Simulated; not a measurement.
Values are calculated unless marked as measured or tabulated.
Q: Coulomb parameter of the 3d shell of the nickel ion Ni3+ in the model configuration [Ar] 3d5 4p2, as a second difference U = [E(n + 0.5) + E(n - 0.5) - 2 E(n)] / (0.5)^2 with all orbitals relaxed. "Bare": the charge of the atom changes with n. "Screened": the 4p shell takes up the change at fixed total charge, which measures U(3d,3d) + U(4p,4p) - 2 U(3d,4p). Level of theory: scalar-relativistic Kohn-Sham, LDA (Slater exchange, Perdew-Wang correlation), spin-unpolarised, spherical densities, point nucleus (a radial shooting solver on a logarithmic mesh with Libxc functionals). Estimate both.

A: U(bare) = 22.145 eV, U(screened by 4p) = 7.439 eV, against the Slater integral F0(3d,3d) = 30.819 eV with frozen orbitals.

Run times: 5 timed runs behind this needed 0.08 s of wall time each, on one thread (processor not recorded).
